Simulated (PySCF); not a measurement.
## ECD: `C1C[C@@H](C=O)[Si@@H](F)C1`, C5H9FOSi

Geometry:
```tsv
atom	x (Å)	y (Å)	z (Å)
O1	1.361	-1.545	-1.567
C2	1.762	-0.627	-0.904
C3	1.112	-0.084	0.316
C4	0.005	-0.999	0.855
C5	-1.274	-0.734	0.064
C6	-1.528	0.781	0.038
Si7	0.196	1.548	-0.131
F8	0.529	2.012	-1.643
H9	2.685	-0.081	-1.186
H10	1.889	0.095	1.061
H11	-0.161	-0.780	1.912
H12	0.302	-2.045	0.759
H13	-1.132	-1.099	-0.954
H14	-2.119	-1.268	0.500
H15	-2.002	1.090	0.970
H16	-2.210	1.048	-0.768
H17	0.577	2.699	0.668
```

The calculation used TDDFT CAM-B3LYP/def2-SVPD circular dichroism and optical rotation, one conformer, gas phase (PySCF). Geometry: GFN2-xTB.

The molecule is flexible and this is one conformer; a measurement averages over conformers.

Q: Assign R or S to each stereocentre.

A: C3 S, Si7 S.

Q: Which excitations and rotatory strengths does the calculation give?

A: Rotatory strengths R in 10⁻⁴⁰ esu² cm², velocity form and length form (origin at the centre of mass); f in length form.
```csv
state,E (eV),λ (nm),f,R (velocity),R (length),main
1,4.43,280,0.001,-16.9,-17.1,HOMO→LUMO 0.85
2,6.93,179,0.089,-21.0,-19.8,"HOMO−1→LUMO 0.77, HOMO→LUMO+1 0.08"
3,7.09,175,0.021,-4.5,-4.4,"HOMO→LUMO+1 0.47, HOMO→LUMO+2 0.28"
4,7.47,166,0.007,+12.0,+11.8,"HOMO→LUMO+2 0.47, HOMO→LUMO+1 0.22"
5,7.69,161,0.038,+70.5,+70.0,"HOMO−2→LUMO 0.65, HOMO−1→LUMO+2 0.11"
6,7.93,156,0.024,-6.3,-6.7,"HOMO−1→LUMO+2 0.35, HOMO−2→LUMO 0.14"
7,8.02,155,0.032,-43.2,-41.9,"HOMO→LUMO+3 0.41, HOMO−1→LUMO+1 0.24"
8,8.13,152,0.005,-6.4,-5.7,"HOMO−1→LUMO+1 0.47, HOMO−1→LUMO+2 0.25"
9,8.28,150,0.017,-41.3,-40.9,"HOMO−5→LUMO 0.35, HOMO−4→LUMO 0.32"
10,8.30,149,0.039,+23.3,+24.2,"HOMO→LUMO+6 0.52, HOMO→LUMO+1 0.09"
11,8.38,148,0.008,+4.6,+4.2,"HOMO−3→LUMO 0.59, HOMO→LUMO+5 0.19"
12,8.45,147,0.011,+34.1,+33.1,"HOMO−1→LUMO+3 0.32, HOMO→LUMO+5 0.15"
13,8.53,145,0.075,+30.2,+31.3,"HOMO−2→LUMO+2 0.26, HOMO−1→LUMO+3 0.24"
14,8.57,145,0.012,-0.7,-0.3,"HOMO→LUMO+5 0.24, HOMO−2→LUMO+2 0.17"
15,8.61,144,0.003,-23.1,-20.2,"HOMO→LUMO+4 0.18, HOMO−2→LUMO+2 0.14"
16,8.79,141,0.021,+60.7,+60.1,"HOMO−4→LUMO 0.38, HOMO−5→LUMO 0.27"
```

Among the states computed, the strongest CD band (largest |R|) is state 5. The largest dissymmetry factor in size, g = 4R/(D+G), with D and G the electric and magnetic dipole strengths, is -0.12 for state 1 (velocity form, f = 0.0009), among bands with |R| over 0.5. The mirror image has the same energies and oscillator strengths and all R with the opposite sign.

Timing: the PySCF run behind this (17 atoms in its input) took 2.5 min (wall time) on one thread of Arm Neoverse V1, with a peak memory of 1.1 GiB. The host was shared with other jobs, which can slow a run.
